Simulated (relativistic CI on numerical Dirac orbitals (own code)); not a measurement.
# Calculated levels, Es XC

Method of calculation: Dirac-Coulomb-Breit CI, separate exchange-only KLI orbitals for each configuration, a model potential for QED, unscaled Slater integrals (own radial code, finite nucleus).

Configuration list (outside the closed core 1s2): 2s²2p⁶, 2s²2p⁵3s, 2s²2p⁵3p, 2s²2p⁵3d, 2s2p⁶3s, 2s2p⁶3p, 2s2p⁶3d, 2s²2p⁵4s, 2s²2p⁵4p, 2s²2p⁵4d, 2s²2p⁵4f, 2s²2p⁴3s², 2s²2p⁴3s3p, 2s²2p⁴3s3d, 2s²2p⁴3p², 2s²2p⁴3p3d. Levels of other configurations are missing.

| No. | Configuration | Term | J | E (10³ cm⁻¹) | % | Next component (%) | jj configuration (%) |
| --- | --- | --- | --- | --- | --- | --- | --- |
| 1 | 2s²2p⁶ | ¹S | 0 | 0 | 100 |  | closed (100) |
| 2 | 2s²2p⁵3s | ³P° | 2 | 119000 | 100 |  | 2p3/2^3 3s (100) |
| 3 | 2s²2p⁵3s | ¹P° | 1 | 119108 | 67 | 33 ³P° | 2p3/2^3 3s (100) |
| 4 | 2s²2p⁵3p | ³D | 2 | 120967 | 50 | 33 ¹D | 2p3/2^3 3p1/2 (100) |
| 5 | 2s²2p⁵3p | ³P | 1 | 120971 | 50 | 30 ³S | 2p3/2^3 3p1/2 (100) |
| 6 | 2s²2p⁵3p | ³D | 3 | 133786 | 100 |  | 2p3/2^3 3p3/2 (100) |
| 7 | 2s²2p⁵3p | ¹P | 1 | 133800 | 56 | 37 ³S | 2p3/2^3 3p3/2 (100) |
| 8 | 2s²2p⁵3p | ³P | 2 | 133955 | 67 | 33 ¹D | 2p3/2^3 3p3/2 (100) |
| 9 | 2s²2p⁵3p | ¹S | 0 | 134668 | 65 | 35 ³P | 2p3/2^3 3p3/2 (100) |
| 10 | 2s²2p⁵3d | ³P° | 0 | 135658 | 100 |  | 2p3/2^3 3d3/2 (100) |
| 11 | 2s²2p⁵3d | ³F° | 3 | 135725 | 54 | 40 ¹F° | 2p3/2^3 3d3/2 (100) |
| 12 | 2s²2p⁵3d | ³P° | 1 | 135762 | 59 | 37 ³D° | 2p3/2^3 3d3/2 (100) |
| 13 | 2s²2p⁵3d | ³D° | 2 | 135851 | 54 | 19 ¹D° | 2p3/2^3 3d3/2 (100) |
| 14 | 2s²2p⁵3d | ³F° | 4 | 138347 | 100 |  | 2p3/2^3 3d5/2 (100) |
| 15 | 2s²2p⁵3d | ¹D° | 2 | 138447 | 47 | 42 ³P° | 2p3/2^3 3d5/2 (100) |
| 16 | 2s²2p⁵3d | ³D° | 3 | 138559 | 71 | 27 ¹F° | 2p3/2^3 3d5/2 (100) |
| 17 | 2s²2p⁵3d | ¹P° | 1 | 138868 | 62 | 25 ³P° | 2p3/2^3 3d5/2 (99) |
| 18 | 2s²2p⁵3s | ³P° | 0 | 164631 | 100 |  | 2p1/2 2p3/2^4 3s (100) |
| 19 | 2s²2p⁵3s | ³P° | 1 | 164653 | 66 | 33 ¹P° | 2p1/2 2p3/2^4 3s (100) |
| 20 | 2s²2p⁵3p | ³D | 1 | 166483 | 74 | 22 ¹P | 2p1/2 2p3/2^4 3p1/2 (100) |
| 21 | 2s²2p⁵3p | ³P | 0 | 167181 | 65 | 35 ¹S | 2p1/2 2p3/2^4 3p1/2 (100) |
| 22 | 2s2p⁶3s | ³S | 1 | 170963 | 100 |  | 2s 3s (100) |
| 23 | 2s2p⁶3s | ¹S | 0 | 171467 | 100 |  | 2s 3s (100) |
| 24 | 2s2p⁶3p | ³P° | 1 | 172935 | 67 | 33 ¹P° | 2s 3p1/2 (100) |
| 25 | 2s2p⁶3p | ³P° | 0 | 172966 | 100 |  | 2s 3p1/2 (100) |
| 26 | 2s²2p⁵4s | ³P° | 2 | 174522 | 100 |  | 2p3/2^3 4s (100) |
| 27 | 2s²2p⁵4s | ¹P° | 1 | 174564 | 66 | 33 ³P° | 2p3/2^3 4s (100) |
| 28 | 2s²2p⁵4p | ³D | 2 | 175317 | 50 | 33 ¹D | 2p3/2^3 4p1/2 (100) |
| 29 | 2s²2p⁵4p | ³P | 1 | 175322 | 50 | 30 ³S | 2p3/2^3 4p1/2 (100) |
| 30 | 2s²2p⁵3p | ³D | 2 | 179467 | 50 | 33 ¹D | 2p1/2 2p3/2^4 3p3/2 (100) |

Energies count from the lowest computed level; ° marks odd parity. Filled j subshells are mostly left out of the jj labels.

The mean weight of the leading LS term, summed over parents, in these 30 levels is 73 %, and that of the leading jj configuration (from the same eigenvectors) 100 %, so jj coupling describes them better and the LS labels are nominal.

At this charge energies of transitions that change n are usually good to better than 1 %, and those within a shell (Δn = 0) to a few per cent.

LS names give the leading component of a level, which can be under half, so a name can repeat, a term be missing and a line seem to break the LS rules.

The run behind this took 0.57 s (wall time) on one thread (processor not recorded).
